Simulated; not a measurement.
Nudged elastic band run: CH5AsO

The input (input.yaml):

```yaml
crystal:
  periodic: [false, false, false]
  atoms:
    - { symbol: C, position_ang: [-0.425662, 0.879827, -0.216222] }
    - { symbol: O, position_ang: [-0.777487, -0.144165, 0.669048] }
    - { symbol: As, position_ang: [0.256727, -1.602216, 0.776877] }
    - { symbol: H, position_ang: [-0.405154, 0.5352, -1.2688] }
    - { symbol: H, position_ang: [0.567463, 1.311823, 0.016348] }
    - { symbol: H, position_ang: [-1.178373, 1.67965, -0.130085] }
    - { symbol: H, position_ang: [1.617681, -0.881878, 0.83235] }
    - { symbol: H, position_ang: [0.436906, -1.83534, -0.735415] }
basis:
  gaussian: { orbitals: def2-SVP }
hamiltonian:
  xc: pbe0
neb:
  order_check: false
  images: 5
  f_tol: 0.05
  max_iterations: 60
  spring: 0.1
  final_atoms:
    - { symbol: C, position_ang: [-0.4870873, 1.03492608, -0.30283823] }
    - { symbol: O, position_ang: [-0.3322126, -0.04862701, 0.57058821] }
    - { symbol: As, position_ang: [1.14900179, -1.05513285, 0.33898224] }
    - { symbol: H, position_ang: [-0.77403675, 0.71972254, -1.32545018] }
    - { symbol: H, position_ang: [0.42438885, 1.65907539, -0.3847027] }
    - { symbol: H, position_ang: [-1.29659108, 1.66965191, 0.09065254] }
    - { symbol: H, position_ang: [0.85870148, -1.9213518, 1.55952088] }
    - { symbol: H, position_ang: [0.54993661, -2.11536326, -0.60265176] }
  initial_path:
    images:
      - { positions_ang: [[-0.425662, 0.879827, -0.216222], [-0.777487, -0.144165, 0.669048], [0.256727, -1.602216, 0.776877], [-0.405154, 0.5352, -1.2688], [0.567463, 1.311823, 0.016348], [-1.178373, 1.67965, -0.130085], [1.617681, -0.881878, 0.83235], [0.436906, -1.83534, -0.735415]] }
      - { positions_ang: [[-0.42166242, 0.87898292, -0.22978314], [-0.72483767, -0.14141303, 0.6670825], [0.40016168, -1.5326817, 0.63979417], [-0.47858729, 0.55185724, -1.27866078], [0.56063873, 1.32650571, -0.06559989], [-1.18671073, 1.69506316, -0.09053621], [1.60372317, -0.92649579, 1.10974248], [0.33937552, -1.90891751, -0.80793814]] }
      - { positions_ang: [[-0.41766283, 0.87813884, -0.24334429], [-0.67218834, -0.13866106, 0.665117], [0.54359636, -1.4631474, 0.50271134], [-0.55202058, 0.56851447, -1.28852156], [0.55381445, 1.34118842, -0.14754777], [-1.19504845, 1.71047631, -0.05098742], [1.58976535, -0.97111358, 1.38713497], [0.24184505, -1.98249501, -0.88046127]] }
      - { positions_ang: [[-0.41366325, 0.87729476, -0.25690543], [-0.61953901, -0.13590909, 0.66315149], [0.68703104, -1.3936131, 0.36562851], [-0.62545387, 0.58517171, -1.29838233], [0.54699018, 1.35587114, -0.22949566], [-1.20338618, 1.72588947, -0.01143863], [1.57580752, -1.01573138, 1.66452745], [0.14431457, -2.05607252, -0.95298441]] }
      - { positions_ang: [[-0.43813793, 0.92983854, -0.27221636], [-0.52376354, -0.10681506, 0.63229707], [0.84102129, -1.28078635, 0.35674642], [-0.6749815, 0.63002199, -1.30740495], [0.50612307, 1.45693922, -0.28123134], [-1.23445448, 1.70714362, 0.02259176], [1.33677218, -1.31760485, 1.62952526], [0.27952192, -2.0758361, -0.83620686]] }
      - { positions_ang: [[-0.46261262, 0.98238231, -0.28752729], [-0.42798807, -0.07772104, 0.60144264], [0.99501154, -1.1679596, 0.34786433], [-0.72450912, 0.67487226, -1.31642756], [0.46525596, 1.55800731, -0.33296702], [-1.26552278, 1.68839776, 0.05662215], [1.09773683, -1.61947832, 1.59452307], [0.41472927, -2.09559968, -0.71942931]] }
      - { positions_ang: [[-0.4870873, 1.03492608, -0.30283823], [-0.3322126, -0.04862701, 0.57058821], [1.14900179, -1.05513285, 0.33898224], [-0.77403675, 0.71972254, -1.32545018], [0.42438885, 1.65907539, -0.3847027], [-1.29659108, 1.66965191, 0.09065254], [0.85870148, -1.9213518, 1.55952088], [0.54993661, -2.11536326, -0.60265176]] }
```

Run as:

```bash
$ dft run input.yaml --threads 1 --pin off --max-ram 2048MiB --backend cpu --events-out ev --progress --plain --runs-dir out
```

Output, in part (warnings, iteration lines, the closing report on the highest movable image, with atoms numbered from 0):

```
NEB end point (image 0): max|allowed force component| = 9.261e-3 eV/Å (the criterion of neb.relax_end_points is 1.000e-2)
NEB end point (image 6): max|allowed force component| = 7.696e-3 eV/Å (the criterion of neb.relax_end_points is 1.000e-2)
NEB iter   1: max|band force component| = 5.753e0 eV/Å  barrier→ = 3.4730 eV  barrier← = 3.3829 eV  Δτ_max = 0.2000 Å  (176 SCF iters)
NEB iter   2: max|band force component| = 1.655e0 eV/Å  barrier→ = 2.5692 eV  barrier← = 2.4791 eV  Δτ_max = 0.2000 Å  (148 SCF iters)
NEB iter   3: max|band force component| = 1.037e0 eV/Å  barrier→ = 2.3636 eV  barrier← = 2.2734 eV  Δτ_max = 0.1458 Å  (139 SCF iters)
NEB iter   4: max|band force component| = 5.333e-1 eV/Å  barrier→ = 2.3405 eV  barrier← = 2.2503 eV  Δτ_max = 0.0688 Å  (140 SCF iters)
NEB iter   5: max|band force component| = 7.449e-1 eV/Å  barrier→ = 2.3638 eV  barrier← = 2.2736 eV  CI = image 3  Δτ_max = 0.0655 Å  (138 SCF iters)
NEB iter   6: max|band force component| = 3.511e-1 eV/Å  barrier→ = 2.3883 eV  barrier← = 2.2981 eV  CI = image 3  Δτ_max = 0.0512 Å  (141 SCF iters)
NEB iter   7: max|band force component| = 1.102e-1 eV/Å  barrier→ = 2.3857 eV  barrier← = 2.2956 eV  CI = image 3  Δτ_max = 0.0207 Å  (134 SCF iters)
NEB iter   8: max|band force component| = 8.325e-2 eV/Å  barrier→ = 2.3847 eV  barrier← = 2.2945 eV  CI = image 3  Δτ_max = 0.0374 Å  (135 SCF iters)
NEB iter   9: max|band force component| = 4.198e-2 eV/Å  barrier→ = 2.3839 eV  barrier← = 2.2937 eV  CI = image 3  Δτ_max = 0.0000 Å  (261 SCF iters)
Total energy: -63983.02059761 eV, -2351.3326377133 hartree
Atom 0 at    -0.488225     1.041227    -0.290619 Å, force    -0.016211    -0.016587    -0.000757 eV/Å
Atom 1 at    -0.652942    -0.097476     0.529046 Å, force     0.000714     0.006693     0.002118 eV/Å
Atom 2 at     0.576124    -1.372113     0.422318 Å, force     0.003649    -0.004085     0.013090 eV/Å
Atom 3 at    -0.579675     0.796190    -1.363040 Å, force     0.005213     0.007119    -0.004317 eV/Å
Atom 4 at     0.484959     1.535078    -0.130391 Å, force     0.006411     0.013458     0.005125 eV/Å
Atom 5 at    -1.294294     1.741870    -0.018856 Å, force     0.009467    -0.013542    -0.003353 eV/Å
Atom 6 at     1.688414    -1.280230     1.384283 Å, force    -0.010536    -0.003685    -0.021367 eV/Å
Atom 7 at     0.357740    -2.421644    -0.588640 Å, force     0.001293     0.010630     0.009462 eV/Å
Dipole moment:     0.222293     0.046018    -0.187189 e Å
```

It converged. Neighbouring images differ by up to 1.9 eV, so the band resolves the path poorly. Another band between the same ends (5 images) ends at a top of the same energy, where a vibrational analysis finds 1 clearly imaginary mode.

Final band (atoms are numbered from 1 in the order of the input):

```tsv
image	path coordinate (Å)	energy (eV)	height of As3 over the plane of its neighbours (Å)
0	0.00	0.00	-0.85
1	0.46	0.08	-0.78
2	0.93	0.69	-0.53
3	1.43	2.38	0.01
4	2.02	0.48	0.64
5	2.64	0.10	0.86
6	3.25	0.09	0.86
```

The run took 2.5 min on 1 thread of Arm Neoverse V1 (shared host), peak memory 0.17 GiB.
